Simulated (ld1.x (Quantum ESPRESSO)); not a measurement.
Building the TM semilocal potential for uranium (PBE, scalar-relativistic).

* Element: uranium (U)
* Generator: ld1.x (Quantum ESPRESSO) 7.5
* Type: norm-conserving Troullier–Martins (semilocal form)
* Functional: PBE
* Relativity: scalar-relativistic
* Frozen core: [Xe] 4f14 5d10
* Valence charge: 14
* Reference configuration: 5f3 6s2 6p6 6d1.5 7s1.5 7p0
* Partial waves: 6s (bound): rc 1.65 bohr; 6d (bound): rc 3.95 bohr; 5f (bound): rc 1.60 bohr; 6p (bound): rc 2.20 bohr
* Local potential: the p channel
* Core correction: none

Occupied shells without a wave of their own: 7s. They enter only through the test configuration that unscreens the potential.

Poles of the logarithmic derivatives, all-electron (AE) and pseudo (PS). s: poles at 0.3, 3.7 (AE) and 0.3, 3.5 (PS) Ry. p: poles at -1.7, 1.1, 4.8 (AE) and -1.7, 1.1, 4.4 (PS) Ry. d: poles at 0.1, 2.6 (AE) and 0.1, 2.5 (PS) Ry. f: poles at -0.2, 1.8, 4.8 (AE) and -0.2, 1.8, 4.8 (PS) Ry. Test radius 4.30 bohr.

* Cutoffs needed: 100 Ry and 110 Ry (the cutoffs (Ry, on a coarse ladder) from which the occupation-weighted sum of valence levels, in a spherical-Bessel basis at the reference potential, stays within 10 and 1 mRy of its value at 400 Ry)
* Ghost test: no extra level below or beside the all-electron valence levels (s, d, f, p tested); the semilocal form is local in each channel, so this says nothing of the separable form that plane-wave codes build from it (spherical-Bessel basis up to 400 Ry, 20 bohr box)
* Configuration tests: 2 of 7 tests not solved or not reliable; not counted: 5f3 6s2 6p6 6d1 7s1 7p1 (pseudo-atom not self-consistent, printed error -920 eV); 5f4 6s2 6p6 6d0 7s1 7p0 (solver errors, printed error -11.2 eV)

The run behind this took 7.4 s of wall time on one thread (processor not recorded).
